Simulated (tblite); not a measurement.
Parent: `[O:1]=[CH:2][NH:3][C@H:4]1[CH:5]=[CH:6][CH2:7]1` with O1–C2–N3–C4 1°, C2–N3–C4–C5 135°, C5H7NO.

Computed geometry: GFN2-xTB, gas phase. One conformer each, not checked by frequencies here.

| coordinate of the parent | value |
| --- | --- |
| O1=C2 | 1.205 Å |
| C2–N3 | 1.346 Å |
| N3–C4 | 1.438 Å |
| C4–C5 | 1.510 Å |
| C5=C6 | 1.329 Å |
| C6–C7 | 1.504 Å |
| C4–C7 | 1.559 Å |
| O1–C2–N3 | 125.4° |
| C2–N3–C4 | 122.5° |
| N3–C4–C5 | 117.0° |
| N3–C4–C7 | 116.8° |
| C5–C4–C7 | 85.8° |
| C4–C5–C6 | 94.0° |
| C5–C6–C7 | 94.8° |
| C4–C7–C6 | 85.5° |

Q: How does the shared frame change in `[CH3:1][C:2](=[S:3])[C@@H:4]1[CH:5]=[CH:6][C@@H:7]1[NH:8][CH:9]=[O:10]` with C1–C2–C4–C5 -156°, C6–C7–N8–C9 174°, C7–N8–C9–O10 -5°, C7H9NOS? Atoms pair as O1 = O10, C2 = C9, N3 = N8, C4 = C7, C5 = C6, C6 = C5, C7 = C4 (parent first).

A: 
| parent | relative | value in the relative | change |
| --- | --- | --- | --- |
| O1=C2 | O10=C9 | 1.205 Å | 0.000 |
| C2–N3 | C9–N8 | 1.349 Å | +0.003 |
| N3–C4 | N8–C7 | 1.432 Å | -0.006 |
| C4–C5 | C7–C6 | 1.502 Å | -0.008 |
| C5=C6 | C6=C5 | 1.328 Å | -0.001 |
| C6–C7 | C5–C4 | 1.509 Å | +0.005 |
| C4–C7 | C7–C4 | 1.597 Å | +0.038 |
| O1–C2–N3 | O10–C9–N8 | 124.9° | -0.5 |
| C2–N3–C4 | C9–N8–C7 | 121.1° | -1.4 |
| N3–C4–C5 | N8–C7–C6 | 115.8° | -1.2 |
| N3–C4–C7 | N8–C7–C4 | 117.4° | +0.6 |
| C5–C4–C7 | C6–C7–C4 | 85.5° | -0.3 |
| C4–C5–C6 | C7–C6–C5 | 94.7° | +0.7 |
| C5–C6–C7 | C6–C5–C4 | 95.6° | +0.8 |
| C4–C7–C6 | C7–C4–C5 | 84.3° | -1.2 |

Of the parent's bonds, C4–C7 changes most (+0.038 Å). Bonds of the relative outside the shared frame: C1–C2 1.486, C2=S3 1.629, C2–C4 1.483 Å.

Q: How does the shared frame change in `[CH2:1]=[CH:2][C@@H:3]1[CH:4]=[CH:5][C@H:6]1[NH:7][CH:8]=[O:9]` with C1–C2–C3–C4 -137°, C5–C6–N7–C8 -134°, C6–N7–C8–O9 0°, C7H9NO? Atoms pair as O1 = O9, C2 = C8, N3 = N7, C4 = C6, C5 = C5, C6 = C4, C7 = C3 (parent first).

A: 
```
  parent  relative  value in the relative  change
   O1=C2     O9=C8                1.204 Å  -0.001
   C2–N3     C8–N7                1.347 Å  +0.001
   N3–C4     N7–C6                1.436 Å  -0.002
   C4–C5     C6–C5                1.508 Å  -0.002
   C5=C6     C5=C4                1.329 Å   0.000
   C6–C7     C4–C3                1.513 Å  +0.009
   C4–C7     C6–C3                1.573 Å  +0.014
O1–C2–N3  O9–C8–N7                 125.5°    +0.1
C2–N3–C4  C8–N7–C6                 122.6°    +0.1
N3–C4–C5  N7–C6–C5                 117.5°    +0.5
N3–C4–C7  N7–C6–C3                 116.6°    -0.2
C5–C4–C7  C5–C6–C3                  85.8°     0.0
C4–C5–C6  C6–C5–C4                  94.3°    +0.3
C5–C6–C7  C5–C4–C3                  95.0°    +0.2
C4–C7–C6  C6–C3–C4                  84.9°    -0.6
```

Of the parent's bonds, C4–C7 changes most (+0.014 Å). Bonds of the relative outside the shared frame: C1=C2 1.320, C2–C3 1.488 Å.

Q: How does the shared frame change in `[N:1]#[C:2][C@@H:3]1[CH:4]=[CH:5][C@H:6]1[NH:7][CH:8]=[O:9]` with C5–C6–N7–C8 -136°, C6–N7–C8–O9 0°, C6H6N2O? Atoms pair as O1 = O9, C2 = C8, N3 = N7, C4 = C6, C5 = C5, C6 = C4, C7 = C3 (parent first).

A: 
```csv
parent,relative,value in the relative,change
O1=C2,O9=C8,1.202 Å,-0.003
C2–N3,C8–N7,1.352 Å,+0.006
N3–C4,N7–C6,1.433 Å,-0.005
C4–C5,C6–C5,1.510 Å,0.000
C5=C6,C5=C4,1.329 Å,0.000
C6–C7,C4–C3,1.516 Å,+0.012
C4–C7,C6–C3,1.575 Å,+0.016
O1–C2–N3,O9–C8–N7,125.1°,-0.3
C2–N3–C4,C8–N7–C6,122.3°,-0.2
N3–C4–C5,N7–C6–C5,117.5°,+0.5
N3–C4–C7,N7–C6–C3,116.2°,-0.6
C5–C4–C7,C5–C6–C3,85.6°,-0.2
C4–C5–C6,C6–C5–C4,94.6°,+0.6
C5–C6–C7,C5–C4–C3,94.7°,-0.1
C4–C7–C6,C6–C3–C4,85.1°,-0.4
```

Of the parent's bonds, C4–C7 changes most (+0.016 Å). Bonds of the relative outside the shared frame: N1≡C2 1.143, C2–C3 1.435 Å.

Q: How does the shared frame change in `[O:1]=[CH:2][NH:3][C@H:4]1[CH:5]=[CH:6][C@H:7]1[NH:8][CH:9]=[O:10]` with O1–C2–N3–C4 7°, C2–N3–C4–C5 -38°, C6–C7–N8–C9 167°, C7–N8–C9–O10 8°, C6H8N2O2? Atoms pair as O1 = O10, C2 = C9, N3 = N8, C4 = C7, C5 = C6, C6 = C5, C7 = C4 (parent first).

A: 
```tsv
parent	relative	value in the relative	change
O1=C2	O10=C9	1.207 Å	+0.002
C2–N3	C9–N8	1.347 Å	+0.001
N3–C4	N8–C7	1.438 Å	0.000
C4–C5	C7–C6	1.505 Å	-0.005
C5=C6	C6=C5	1.329 Å	0.000
C6–C7	C5–C4	1.509 Å	+0.005
C4–C7	C7–C4	1.585 Å	+0.026
O1–C2–N3	O10–C9–N8	125.1°	-0.3
C2–N3–C4	C9–N8–C7	120.4°	-2.1
N3–C4–C5	N8–C7–C6	114.5°	-2.5
N3–C4–C7	N8–C7–C4	114.8°	-2.0
C5–C4–C7	C6–C7–C4	85.2°	-0.6
C4–C5–C6	C7–C6–C5	94.9°	+0.9
C5–C6–C7	C6–C5–C4	94.8°	0.0
C4–C7–C6	C7–C4–C5	85.0°	-0.5
```

Of the parent's bonds, C4–C7 changes most (+0.026 Å). Bonds of the relative outside the shared frame: O1=C2 1.207, C2–N3 1.347, N3–C4 1.437 Å.

Run times: 5 timed runs behind this (GFN2-xTB geometry optimisation; inputs of 14 to 19 atoms) needed 1 to 7.1 s of wall time each (median 2.2 s), on one thread of Intel Xeon at 2.5 GHz. The hosts were shared, so the times are rough.
